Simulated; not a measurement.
`CO[CH2][AlH2]` and `COCCO` differ in one atom or group.

PBE0-D4/def2-TZVP geometries, multiplicity 1. Each molecule was computed in one conformer, which needn't be the lowest.

```json
{"property": "LUMO energy (ωB97M-V/def2-TZVPP) / eV", "`CO[CH2][AlH2]`": "0.22"}
{"property": "HOMO energy (B3LYP/def2-TZVPP) / eV", "`CO[CH2][AlH2]`": "-7.20"}
{"property": "LUMO energy (PBE/def2-TZVPP) / eV", "`CO[CH2][AlH2]`": "-2.14"}
{"property": "size of the dipole moment (PBE/def2-TZVPP) / D", "`CO[CH2][AlH2]`": "1.32"}
{"property": "HOMO–LUMO gap (PBE0/def2-TZVPP) / eV", "`CO[CH2][AlH2]`": "6.09"}
{"property": "size of the dipole moment (B3LYP/def2-TZVPP) / D", "`CO[CH2][AlH2]`": "1.37"}
```

(1) What does the change do to each property? (An estimate is asked.)

## Answers

(1) Computed: 
```csv
property,`COCCO`,shift
LUMO energy (ωB97M-V/def2-TZVPP) / eV,2.71,2.49
HOMO energy (B3LYP/def2-TZVPP) / eV,-7.52,-0.32
LUMO energy (PBE/def2-TZVPP) / eV,0.37,2.51
size of the dipole moment (PBE/def2-TZVPP) / D,2.12,0.80
HOMO–LUMO gap (PBE0/def2-TZVPP) / eV,8.97,2.88
size of the dipole moment (B3LYP/def2-TZVPP) / D,2.28,0.91
```

With PBE0 the HOMO falls by 0.30 eV and the LUMO rises by 2.58 eV, so the gap widens by about 2.88 eV. PBE moves the HOMO by -0.24 eV and ωB97M-V by -0.33 eV. Dipoles are sizes alone; their direction can turn.

B3LYP here is the variant with VWN-RPA as its local correlation; programs differ in this.

Positive LUMOs are unbound, so they and the gaps depend on the basis.

Wall times of runs on species here (11 to 13 atoms): PBE0-D4/def2-TZVPP single point (2 runs), 4.1 to 4.2 s each on 2 threads; B97M-V/def2-TZVPP single point, 15 s on 2 threads; PBE0-D4/def2-TZVP relaxation (2 runs), 16 to 31 s each on 2 threads, plus one NVIDIA H100 GPU for one of the runs; PBE0-D4/def2-TZVP vibrational analysis, 3.2 min on 2 threads. They ran on AMD EPYC 7R13 or Arm Neoverse V1. The hosts and some GPUs were shared, and the program was a development build.
